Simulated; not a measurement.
Reactions of `CO[Si](N)(O)[SiH3]`.

Program: an electronic-structure code. Geometries: PBE0-D4/def2-TZVP. ΔE: electronic, gas phase. CCSD(T)/CBS adds triple-zeta CCSD(T) − MP2 to the extrapolated MP2 energy (def2 sets, frozen cores). This one scheme is used for every species, atoms too. No spin–orbit coupling; open shells (•) take unrestricted orbitals. Spin–orbit coupling would lower the free atoms: a little for C, O, Si. Bonds to Br are less sure, by a few kJ/mol each and by 10 to 20 or more in all where they break to atoms, as the def2 sets lack core-valence functions. Scalar relativity is left out up to krypton. One conformer a species, not always the lowest.

| reaction | CCSD(T)/CBS(def2) (kcal/mol) |
| --- | --- |
| `CO[Si](N)(O)[SiH3]` + CH₄ → `CO[Si](C)(N)O` + SiH₄ | -2.3 |
| `CO[Si](N)(O)[SiH3]` + HBr → `CO[Si](O)([SiH3])Br` + NH₃ | ? |
| `CO[Si](N)(O)[SiH3]` + `C#CO` → `C#CO[SiH3]` + `CO[SiH](N)O` | ? |
| `CO[Si](N)(O)[SiH3]` + H₂ → `CO[SiH](N)O` + SiH₄ | -6.6 |
| `CO[Si](N)(O)[SiH3]` + `CC(N)N` → `CC(N)N[SiH3]` + `CO[SiH](N)O` | ? |
| `CO[Si](N)(O)[SiH3]` → `CO[SiH2]N[SiH2]O` | -12.5 |
| `CO[Si](N)(O)[SiH3]` + CH₄ → `C[Si](N)(O)[SiH3]` + CH₃OH | 28.6 |
| `CO[Si](N)(O)[SiH3]` + `O[SiH3]` → `N[Si](O)([SiH3])O[SiH3]` + CH₃OH | -4.6 |
| `CO[Si](N)(O)[SiH3]` + H₂O → `CO[Si](N)(O)O` + SiH₄ | -30.4 |
| `CO[Si](N)(O)[SiH3]` → C• + 9 H• + N• + 2 O• + 2 Si• | 1301.3 |

Fill in the missing values. (An estimate is asked.)

Computed: `CO[Si](N)(O)[SiH3]` + HBr → `CO[Si](O)([SiH3])Br` + NH₃: -11.0 kcal/mol; `CO[Si](N)(O)[SiH3]` + `C#CO` → `C#CO[SiH3]` + `CO[SiH](N)O`: -23.3 kcal/mol; `CO[Si](N)(O)[SiH3]` + `CC(N)N` → `CC(N)N[SiH3]` + `CO[SiH](N)O`: -12.4 kcal/mol.

Largest T1 diagnostic: 0.013, for `C#CO`.

Wall-clock times of runs on species here (2 to 15 atoms): PBE0-D4/def2-TZVP vibrational analysis (12 runs), 0.15 s to 3.5 min each on 2 to 4 threads; PBE0-D4/def2-TZVP relaxation (20 runs), 0.15 to 68 s each on 2 to 4 threads, plus one NVIDIA H100 GPU for 7 of the runs. They ran on various AMD EPYC, Arm Neoverse and Intel Xeon processors (where recorded). Some hosts and some GPUs were shared with other jobs. The program was a development build.
